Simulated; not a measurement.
`N[CH2][GeH]([F])[SH]` + H₂ → `[CH3][GeH]([F])[SH]` + NH₃  (hydrogenolysis of a C–N bond)

Isolated molecules relaxed with PBE0-D4/def2-TZVP; ΔE leaves out vibrations. CBS: MP2 limit from def2 TZ/QZ plus the TZ coupled-cluster correction, frozen cores. This one scheme is used for every species. DFT in def2-TZVPP. B3LYP here is the variant with VWN-RPA as its local correlation; programs differ in this. For Ge outer-core shells are correlated without core-valence functions, which leaves a few kJ/mol of doubt a bond. Scalar relativity is left out up to krypton. One conformer a species, not always the lowest.

`N[CH2][GeH]([F])[SH]`:

Z-matrix (Å, degrees):
```
C
Ge 1 1.957
N 1 1.451 2 109.7
H 1 1.093 2 105.0 3 -117.5
H 1 1.100 2 109.1 3 127.8
S 2 2.208 1 108.1 3 -18.3
F 2 1.746 1 107.1 3 99.0
H 2 1.538 1 117.2 3 -144.3
H 3 1.012 1 111.4 2 70.4
H 3 1.012 1 111.3 2 -169.3
H 6 1.343 2 93.3 1 -152.4
```

H₂:

Cartesian coordinates in Å:
```
H -0.268 -0.243 0.090
H 0.268 0.243 -0.090
```

`[CH3][GeH]([F])[SH]`:

Cartesian coordinates in Å:
```
C 0.331 -0.682 0.959
Ge -0.261 -0.119 -0.794
F -2.005 -0.190 -0.739
S 0.344 1.947 -1.284
H 1.420 -0.668 1.009
H -0.072 -0.007 1.714
H -0.029 -1.692 1.159
H 0.155 -0.997 -1.981
H 0.117 2.407 -0.043
```

NH₃:

Cartesian coordinates in Å:
```
N 0.235 0.120 -0.100
H -0.469 0.019 -0.820
H 0.413 -0.805 0.274
H -0.178 0.667 0.645
```

```json
{"level": "r2SCAN-D4", "ΔE (kcal/mol)": "-27.9", "difference from CCSD(T)/CBS": "0.4"}
{"level": "B3LYP-D4", "ΔE (kcal/mol)": "-27.3", "difference from CCSD(T)/CBS": "1.0"}
{"level": "B3LYP", "ΔE (kcal/mol)": "-29.5", "difference from CCSD(T)/CBS": "-1.2"}
{"level": "HF/def2-TZVPP", "ΔE (kcal/mol)": "-32.5", "difference from CCSD(T)/CBS": "-4.2"}
{"level": "MP2/def2-TZVPP", "ΔE (kcal/mol)": "-28.3", "difference from CCSD(T)/CBS": "0.0"}
{"level": "SCS-MP2/def2-TZVPP", "ΔE (kcal/mol)": "-28.6", "difference from CCSD(T)/CBS": "-0.3"}
{"level": "CCSD(T)/def2-TZVPP", "ΔE (kcal/mol)": "-28.5", "difference from CCSD(T)/CBS": "-0.2"}
{"level": "HF/def2-QZVPP", "ΔE (kcal/mol)": "-32.6", "difference from CCSD(T)/CBS": "-4.3"}
{"level": "SCS-MP2/def2-QZVPP", "ΔE (kcal/mol)": "-28.6", "difference from CCSD(T)/CBS": "-0.3"}
{"level": "MP2/CBS(def2)", "ΔE (kcal/mol)": "-28.1", "difference from CCSD(T)/CBS": "0.2"}
{"level": "CCSD(T)/CBS", "ΔE (kcal/mol)": "-28.3", "difference from CCSD(T)/CBS": "0"}
```

Largest T1 diagnostic among the species: 0.011.

In def2-TZVPP, CCSD(T) changes the Hartree–Fock value by +4.0 kcal/mol (the triples alone add +0.9 kcal/mol) and MP2 changes it by +4.2 kcal/mol. From PBE to PBE0 (25 % exact exchange), in def2-TZVPP and without D4, ΔE moves by −1.2 kcal/mol.

CCSD(T)/CBS has its own doubt, a few kJ/mol and more with outer-core shells, so smaller differences from it don't rank the levels.

Wall-clock times of runs on species here (2 to 11 atoms): PBE0-D4/def2-TZVPP single point (4 runs), 0.05 to 6 s each on 2 to 4 threads; B3LYP-D4/def2-TZVPP single point (4 runs), 0.1 to 9 s each on 2 to 4 threads; CCSD(T)/def2-TZVPP single point (4 runs), 0.1 to 47 s each on 2 to 4 threads, plus one NVIDIA H100 GPU for one of the runs; CCSD(T)/def2-QZVPP single point (2 runs), 0.15 to 10 s each on 2 threads; PBE0-D4/def2-TZVP vibrational analysis (3 runs), 0.15 to 62 s each on 2 to 4 threads; MP2/def2-QZVPP single point (2 runs), 6 to 11 s each on 2 to 4 threads, plus one NVIDIA H100 GPU for one of the runs. They ran on AMD EPYC 7R13 or Intel Xeon Platinum 8581C (where recorded). Some hosts and some GPUs were shared, so the times are rough. The program was a development build.
